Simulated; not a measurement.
`B[SiH]([SiH3])Cl` + `C=CCN` → `C=CCN[SiH3]` + `B[SiH2]Cl`  (cleavage of the Si–Si bond)

Calculated with an electronic-structure code (gas phase, PBE0-D4/def2-TZVP geometries, no zero-point term in ΔE). CBS: MP2 limit from def2 TZ/QZ plus the TZ coupled-cluster correction, frozen cores. DFT in def2-TZVPP. B3LYP here is the variant with VWN-RPA as its local correlation; programs differ in this. One conformer a species, not always the lowest.

`B[SiH]([SiH3])Cl`:

Cartesian coordinates in Å:
```
B -1.498 1.183 0.423
Si -0.608 -0.228 -0.661
Si 1.557 -0.527 0.210
Cl -1.564 -2.066 -0.602
H -2.327 0.942 1.247
H -1.127 2.314 0.296
H -0.487 0.157 -2.094
H 1.479 -0.894 1.648
H 2.242 -1.614 -0.538
H 2.332 0.735 0.072
```

`C=CCN`:

Z-matrix (Å, degrees):
```
C
C 1 1.493
N 1 1.460 2 110.9
H 1 1.104 2 108.2 3 -124.6
H 1 1.094 2 109.2 3 119.5
C 2 1.324 1 125.0 3 -124.3
H 2 1.090 1 115.8 3 56.6
H 3 1.013 1 110.2 2 -176.0
H 3 1.013 1 110.1 2 -58.7
H 6 1.084 2 121.7 1 -178.7
H 6 1.086 2 121.3 1 1.3
```

`C=CCN[SiH3]`:

Z-matrix (Å, degrees):
```
C
C 1 1.496
N 1 1.451 2 113.2
H 1 1.097 2 109.4 3 123.7
H 1 1.097 2 109.5 3 -120.3
C 2 1.325 1 124.2 3 -121.1
H 2 1.088 1 115.8 3 57.2
Si 3 1.717 1 123.8 2 -95.9
H 3 1.008 1 112.9 2 58.3
H 6 1.086 2 121.2 1 -1.1
H 6 1.084 2 121.9 1 179.2
H 8 1.495 3 115.4 1 65.3
H 8 1.485 3 107.4 1 -174.3
H 8 1.488 3 108.5 1 -54.2
```

`B[SiH2]Cl`:

```xyz
7

B     0.300   -0.920   -0.767
Si   -0.150    0.522    0.548
Cl   -1.044    2.175   -0.306
H     0.834   -1.909   -0.356
H     0.063   -0.847   -1.934
H    -1.085   -0.009    1.577
H     1.083    0.989    1.237
```

```
             level  ΔE (kJ/mol)  difference from CCSD(T)/CBS
       LDA (SPW92)        -30.2                         13.9
            PBE-D4        -24.1                         20.0
           BLYP-D4        -39.4                          4.7
          B3LYP-D4        -43.5                          0.6
             BHLYP        -52.7                         -8.6
     HF/def2-TZVPP        -62.6                        -18.5
CCSD(T)/def2-TZVPP        -44.5                         -0.4
     HF/def2-QZVPP        -63.8                        -19.7
      HF/CBS(def2)        -63.9                        -19.8
     MP2/CBS(def2)        -51.7                         -7.6
       CCSD(T)/CBS        -44.1                            0
```

Largest T1 diagnostic among the species: 0.012.

From BLYP to BHLYP (50 % exact exchange), in def2-TZVPP and without D4, ΔE moves by −14.1 kJ/mol. In def2-TZVPP, CCSD(T) changes the Hartree–Fock value by +18.1 kJ/mol (the triples alone add +2.6 kJ/mol) and MP2 changes it by +10.5 kJ/mol.

CCSD(T)/CBS has its own doubt, a few kJ/mol and more with outer-core shells, so smaller differences from it don't rank the levels.

Wall-clock times of runs on species here (7 to 14 atoms): BLYP-D4/def2-TZVPP single point (4 runs), 1.4 to 3.3 s each; PBE-D4/def2-TZVPP single point (4 runs), 1.6 to 3.7 s each; B3LYP-D4/def2-TZVPP single point (4 runs), 2.2 to 7.5 s each; MP2/def2-QZVPP single point (4 runs), 7.5 to 49 s each; PBE0-D4/def2-TZVP vibrational analysis (4 runs), 45 s to 4.2 min each; CCSD(T)/def2-TZVPP single point (4 runs), 15 s to 7.1 min each. They ran on 2 to 4 threads of Arm Neoverse V2 (where recorded). Some hosts were shared with other jobs. The program was a development build.
